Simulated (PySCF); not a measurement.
# Ionisation energy of Cm⁶⁸⁺ by level of theory

Cm⁶⁸⁺ [Ar] 3d10 → Cm⁶⁹⁺ [Ar] 3d9 [3d3/2^4 3d5/2^5, M_J = 5/2], as a difference of total energies. All numbers are calculated (PySCF 2.14, the two-component X2C-1e Hamiltonian, in an even-tempered Gaussian basis (15 s from 24 bohr⁻², ratio 2.8; 13 p from 31 bohr⁻², ratio 2.8; 8 d from 31 bohr⁻², ratio 2.8; 3 f from 110 bohr⁻², ratio 3)). Correlated levels: [Ne] frozen; the 72 highest virtual spinors dropped. "Screened" scales the spin-orbit matrix elements by Boettger's factors to mimic the two-electron term; Breit and QED terms are absent.

```csv
method,ionisation energy (eV)
GHF (spin-free),8368.3
GMP2 (spin-free),8369.7
GHF (screened spin-orbit),8273.3
GMP2 (screened spin-orbit),8274.7
```

Breit and QED terms and the two-electron picture change are absent.

The spin-free rows lack the spin-orbit shift.

For comparison: 8270 ± 50 eV (theoretical estimate listed by NIST; NIST Atomic Spectra Database, ionization energies).
